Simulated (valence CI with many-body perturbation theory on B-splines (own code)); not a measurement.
## E1 line list for At III

Level of theory: configuration interaction combined with many-body perturbation theory (CI+MBPT): five valence electrons over a frozen Dirac-Fock core [Xe] 4f14 5d10, radial functions for each j: 9 s, 9 p, 8 d, 6 f, 3 g, 1 h, with the one-electron correlation potential Σ1, the two-electron term Σ2, the three-electron term Σ3, Breit, model QED; selected CI, second order for the rest, scaled by the run's own slope (own B-spline code, finite nucleus).

No measured levels were compared; by estimate levels hold to about 250 cm⁻¹ or 0.2 % of their energy and the worst to 1 %, as in measured heavy ions of charge 2 to 7. Core correlation moves these levels by up to 10000 cm⁻¹, and in measured spectra 5 to 20 % of such shifts remained as error; rates that hang on mixing are uncertain with them. Among the levels kept, up to 1000 cm⁻¹ of a level comes from second order outside the variational space, and about a tenth of that is noise between levels of different J, which matters for small intervals.

Lines 101 to 150 of 250 in falling wavelength, among levels below 159734 cm⁻¹, chosen from the strongest by gf and those to the six lowest levels. Wavelengths and rates use the calculated energies, so an error of 200 cm⁻¹ moves a line at 3103 Å by 0.62 % and its rate by three times that or more. Electric multipoles are in the length gauge, E1 and E2 with the static RPA response of the core. Weak lines are less certain than strong ones. Lines between different terms over intervals too small for the method are left out, as are lines whose strength nearly cancels. Where a level lies close to another of its J and parity, the split of strength between their lines is uncertain. The highest levels of a list are the least certain.

Levels are named by their leading jj configuration (3d3/2^4 stands for four electrons in 3d with j = 3/2), which in mixed levels can hold well under half, so a name can repeat and another be missing. Letters in brackets count levels of one name in rising energy.

| λ vac (Å) | Upper | Lower | A (s⁻¹) | S (a.u.) |
| --- | --- | --- | --- | --- |
| 3103 | (6s^2 6p1/2 6p3/2 7p3/2) J=5/2 [b] | (6s^2 6p1/2 6p3/2 7s) J=5/2 | 1.50e+08 | 1.33e+01 |
| 3097 | (6s^2 6p1/2 6p3/2 7p3/2) J=3/2 [b] | (6s^2 6p1/2 6p3/2 6d3/2) J=5/2 [a] | 1.21e+07 | 7.11e-01 |
| 3067 | (6s^2 6p1/2 6p3/2 7p3/2) J=5/2 [b] | (6s^2 6p1/2 6p3/2 7s) J=3/2 [b] | 1.00e+08 | 8.57e+00 |
| 3049 | (6s^2 6p1/2 6p3/2 7p3/2) J=3/2 [a] | (6s^2 6p1/2 6p3/2 7s) J=3/2 [a] | 4.22e+07 | 2.36e+00 |
| 3001 | (6s^2 6p1/2 6p3/2 7p3/2) J=1/2 [b] | (6s^2 6p1/2 6p3/2 7s) J=3/2 [c] | 6.58e+07 | 1.76e+00 |
| 2889 | (6s^2 6p1/2^2 6d3/2) J=3/2 | (6s^2 6p3/2^3) J=3/2 | 1.95e+04 | 9.26e-04 |
| 2787 | (6s^2 6p1/2 6p3/2 7p3/2) J=1/2 [b] | (6s^2 6p1/2 6p3/2 7s) J=3/2 [b] | 4.47e+07 | 9.55e-01 |
| 2749 | (6s^2 6p1/2^2 7d3/2) J=3/2 | (6s^2 6p1/2^2 7p1/2) J=1/2 | 4.16e+08 | 1.70e+01 |
| 2622 | (6s^2 6p1/2^2 6d5/2) J=5/2 | (6s^2 6p3/2^3) J=3/2 | 9.81e+04 | 5.23e-03 |
| 2591 | (6s^2 6p1/2 6p3/2 7p1/2) J=3/2 [b] | (6s 6p1/2^2 6p3/2^2) J=5/2 | 2.45e+07 | 8.40e-01 |
| 2588 | (6s^2 6p1/2 6p3/2 7p3/2) J=5/2 [a] | (6s 6p1/2^2 6p3/2^2) J=5/2 | 2.33e+07 | 1.19e+00 |
| 2546 | (5f5/2 6s^2 6p1/2^2) J=5/2 | (6s^2 6p1/2^2 6d5/2) J=5/2 | 2.49e+07 | 1.22e+00 |
| 2460 | (5f7/2 6s^2 6p1/2^2) J=7/2 | (6s^2 6p1/2^2 6d5/2) J=5/2 | 4.55e+08 | 2.67e+01 |
| 2336 | (5f5/2 6s^2 6p1/2^2) J=5/2 | (6s^2 6p1/2^2 6d3/2) J=3/2 | 5.68e+08 | 2.14e+01 |
| 2083 | (6s^2 6p1/2 6p3/2 7p1/2) J=1/2 | (6s^2 6p1/2^2 7s) J=1/2 | 3.98e+05 | 3.55e-03 |
| 2072 | (6s 6p1/2^2 6p3/2^2) J=5/2 | (6s^2 6p3/2^3) J=3/2 | 2.71e+04 | 7.15e-04 |
| 2021 | (6s^2 6p1/2 6p3/2 7p1/2) J=3/2 [a] | (6s^2 6p1/2^2 7s) J=1/2 | 1.02e+06 | 1.66e-02 |
| 1811 | (6s^2 6p1/2 6p3/2 7p1/2) J=3/2 [b] | (6s^2 6p1/2^2 7s) J=1/2 | 2.62e+06 | 3.08e-02 |
| 1799 | (6s^2 6p1/2^2 7s) J=1/2 | (6s^2 6p1/2 6p3/2^2) J=1/2 | 1.90e+04 | 1.09e-04 |
| 1769 | (6s^2 6p1/2 6p3/2 7s) J=3/2 [a] | (6s^2 6p3/2^3) J=3/2 | 4.87e+05 | 5.33e-03 |
| 1769 | (6s^2 6p1/2 6p3/2 7p3/2) J=1/2 [a] | (6s^2 6p1/2^2 7s) J=1/2 | 3.93e+06 | 2.15e-02 |
| 1747 | (6s^2 6p1/2 6p3/2 7s) J=1/2 | (6s^2 6p3/2^3) J=3/2 | 3.68e+05 | 1.94e-03 |
| 1734 | (6s^2 6p1/2 6p3/2 7p3/2) J=3/2 [a] | (6s^2 6p1/2^2 7s) J=1/2 | 2.37e+05 | 2.45e-03 |
| 1708 | (6s 6p1/2^2 6p3/2^2) J=1/2 | (6s^2 6p3/2^3) J=3/2 | 4.91e+06 | 2.42e-02 |
| 1708 | (6s^2 6p1/2^2 6d3/2) J=3/2 | (6s^2 6p1/2 6p3/2^2) J=1/2 | 1.45e+06 | 1.42e-02 |
| 1666 | (6s^2 6p1/2 6p3/2 6d3/2) J=5/2 [a] | (6s^2 6p3/2^3) J=3/2 | 2.16e+05 | 2.95e-03 |
| 1649 | (6s^2 6p1/2 6p3/2 7p3/2) J=3/2 [b] | (6s^2 6p1/2^2 7s) J=1/2 | 7.88e+05 | 6.97e-03 |
| 1638 | (6s^2 6p1/2 6p3/2 7s) J=3/2 [b] | (6s^2 6p3/2^3) J=3/2 | 3.89e+05 | 3.37e-03 |
| 1628 | (6s^2 6p1/2 6p3/2 7s) J=5/2 | (6s^2 6p3/2^3) J=3/2 | 1.00e+05 | 1.28e-03 |
| 1626 | (6s^2 6p1/2 6p3/2 6d3/2) J=1/2 [a] | (6s^2 6p3/2^3) J=3/2 | 6.22e+05 | 2.64e-03 |
| 1594 | (6s^2 6p1/2 6p3/2 6d5/2) J=3/2 [a] | (6s^2 6p3/2^3) J=3/2 | 2.33e+05 | 1.87e-03 |
| 1591 | (6s^2 6p1/2^2 8p1/2) J=1/2 | (6s^2 6p1/2^2 7s) J=1/2 | 7.21e+06 | 2.87e-02 |
| 1572 | (6s^2 6p1/2 6p3/2 7s) J=3/2 [c] | (6s^2 6p3/2^3) J=3/2 | 2.12e+06 | 1.63e-02 |
| 1532 | (6s^2 6p1/2 6p3/2 7p3/2) J=1/2 [b] | (6s^2 6p1/2^2 7s) J=1/2 | 2.65e+06 | 9.40e-03 |
| 1527 | (6s^2 6p1/2 6p3/2 6d5/2) J=5/2 [a] | (6s^2 6p3/2^3) J=3/2 | 1.11e+06 | 1.17e-02 |
| 1482 | (6s^2 6p1/2^2 6d3/2) J=3/2 | (6s^2 6p1/2 6p3/2^2) J=5/2 | 1.58e+06 | 1.02e-02 |
| 1419 | (6s^2 6p1/2^2 7s) J=1/2 | (6s^2 6p1/2 6p3/2^2) J=3/2 | 1.84e+07 | 5.20e-02 |
| 1408 | (6s^2 6p1/2^2 6d5/2) J=5/2 | (6s^2 6p1/2 6p3/2^2) J=5/2 | 3.07e+05 | 2.54e-03 |
| 1393 | (6s^2 6p1/2 6p3/2 6d3/2) J=5/2 [b] | (6s^2 6p3/2^3) J=3/2 | 5.11e+05 | 4.10e-03 |
| 1362 | (6s^2 6p1/2^2 6d3/2) J=3/2 | (6s^2 6p1/2 6p3/2^2) J=3/2 | 1.85e+06 | 9.20e-03 |
| 1312 | (6s^2 6p1/2 6p3/2 6d5/2) J=3/2 [b] | (6s^2 6p3/2^3) J=3/2 | 4.21e+06 | 1.87e-02 |
| 1299 | (6s^2 6p1/2^2 6d5/2) J=5/2 | (6s^2 6p1/2 6p3/2^2) J=3/2 | 1.25e+07 | 8.10e-02 |
| 1284 | (6s^2 6p1/2 6p3/2 6d3/2) J=3/2 [b] | (6s^2 6p3/2^3) J=3/2 | 1.81e+07 | 7.56e-02 |
| 1247 | (6s^2 6p1/2 6p3/2 6d3/2) J=1/2 [b] | (6s^2 6p3/2^3) J=3/2 | 6.93e+06 | 1.33e-02 |
| 1243 | (6s^2 6p1/2 6p3/2 7s) J=3/2 [a] | (6s^2 6p1/2 6p3/2^2) J=1/2 | 2.09e+06 | 7.92e-03 |
| 1233 | (6s 6p1/2^2 6p3/2^2) J=5/2 | (6s^2 6p1/2 6p3/2^2) J=5/2 | 7.60e+06 | 4.21e-02 |
| 1232 | (6s^2 6p1/2 6p3/2 7s) J=1/2 | (6s^2 6p1/2 6p3/2^2) J=1/2 | 4.35e+07 | 8.03e-02 |
| 1212 | (6s 6p1/2^2 6p3/2^2) J=1/2 | (6s^2 6p1/2 6p3/2^2) J=1/2 | 7.09e+07 | 1.25e-01 |
| 1190 | (6s 6p1/2 6p3/2^3) J=3/2 [a] | (6s^2 6p3/2^3) J=3/2 | 2.10e+07 | 6.97e-02 |
| 1177 | (6s^2 6p1/2 6p3/2 7s) J=3/2 [b] | (6s^2 6p1/2 6p3/2^2) J=1/2 | 2.72e+06 | 8.74e-03 |

Cost: the calculation behind this needed 15 min of wall time on one thread of Intel Xeon at 2.3 GHz. The host was shared with other jobs.
